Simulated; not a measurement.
**Telling isomers of GeH5NP apart by their spectra**

These gas-phase data were calculated for one isomer of GeH5NP at B3LYP-D3(BJ)/def2-SVP (harmonic, unscaled wavenumbers; equilibrium rotational constants with average atomic masses):

```
rotational constants            : 11.85, 2.97, 2.519 GHz
all wavenumbers above 1500 cm⁻¹ : 3600, 3510, 2340, 2130, 2106, 1554
dipole moment                   : 0.96 D (PBE0/def2-TZVPD)
```

Candidates:

(1) `[NH2][GeH2][PH]`, a doublet
(2) `[NH2][GeH][PH2]`, a doublet

Problem. Assign the data to one candidate and say why.

Solution. Candidate (1). 2 modes lie between 1900 and 2250 cm⁻¹, one for each Ge–H bond, while (2) has 1.

The same quantities for all candidates:

```
     rotational constants (GHz)         wavenumbers above 1500 cm⁻¹  dipole (D)  E above the lowest, B3LYP-D3(BJ)/def2-SVP (kcal/mol)
(1)          11.85, 2.97, 2.519  3600, 3510, 2340, 2130, 2106, 1554        0.96                                                   4.2
(2)             11.12, 3, 2.467  3626, 3527, 2379, 2366, 1980, 1540        1.62                                                   0.0
```

Harmonic stretches to hydrogen usually lie a few per cent above observed fundamentals. Each candidate is one conformer. Open shells are spin-unrestricted. Programs: an electronic-structure code.

Run times: 6 timed runs behind this (inputs of 8 atoms) needed 4.8 to 55 s of wall time each (median 21 s), on 2 threads of Intel Xeon 6975P-C (Granite Rapids). Launch command: `dft run input.yaml --threads 2 --pin off --max-ram 4350MiB --events-out events.jsonl --progress --plain --runs-dir runs`. The hosts were shared, and the program was a development build.
